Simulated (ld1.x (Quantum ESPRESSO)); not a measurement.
**Pseudopotential generation for neptunium (Np): PAW, BLYP, scalar-relativistic.**

neptunium, PAW, made with ld1.x (Quantum ESPRESSO) 7.5 (BLYP, scalar-relativistic). Core [Xe] 4f14 5d10, reference 5f4 6s2 6p6 6d1 7s2 7p0. Waves: 6s (bound): rcut 1.95, rcutus 2.70 bohr; 7s (bound): rcut 1.95, rcutus 2.70 bohr; 6p (bound): rcut 2.50, rcutus 3.40 bohr; 7p (bound, empty): rcut 2.50, rcutus 3.40 bohr; 6d (bound): rcut 3.50, rcutus 4.30 bohr; 6d channel at 3.95 Ry: rcut 3.50, rcutus 4.30 bohr; 5f (bound): rcut 1.55, rcutus 1.65 bohr; 5f channel at 4.8 Ry: rcut 1.55, rcutus 1.65 bohr. Local part: all-electron potential smoothed inside 3.30 bohr (lloc = -1). Core correction: a·sin(br)/r model core, default radius (ld1.x builds one for every PAW set, though the input has nlcc=.false.). Augmentation charge: BESSEL, radius 1.40 bohr.

All-electron outer shells of the reference configuration (BLYP, scalar-relativistic, ld1.x):

```
shell  level (eV)  outermost node (bohr)  outermost maximum (bohr)
   5p     -217.08                   0.40                      0.69
   5d     -104.37                   0.42                      0.78
   6s      -49.76                   0.76                      1.32
   6p      -23.77                   0.87                      1.58
   7s       -4.17                   1.71                      3.38
   5f       -4.03                   0.43                      1.02
   6d       -2.11                   1.05                      2.38
   7p       -1.03                   2.17                      5.04
```

Question: Estimate the cutoffs (Ry, on a coarse ladder) from which the occupation-weighted sum of valence levels, in a spherical-Bessel basis at the reference potential, stays within 10 and 1 mRy of its value at 400 Ry.

Answer: 50 Ry and 80 Ry.

Question: What does a ghost test show?

Answer: No extra level below or beside the all-electron valence levels (s, p, d, f tested).

Question: Is the overlap operator S = 1 + Σ q|β⟩⟨β| positive definite (Bessel basis up to 400 Ry)?

Answer: Yes: its lowest eigenvalue is 0.06 (p channel).

Question: Which valence shell sets the plane-wave cutoff?

Answer: 5f: its level needs 70 Ry to come within 1 mRy, against 15 Ry for 7s.

Test run stopped at test 1 of 7 (negative rho).

Time and hardware: the run behind this took 4.5 s (wall time) on one thread (processor not recorded).
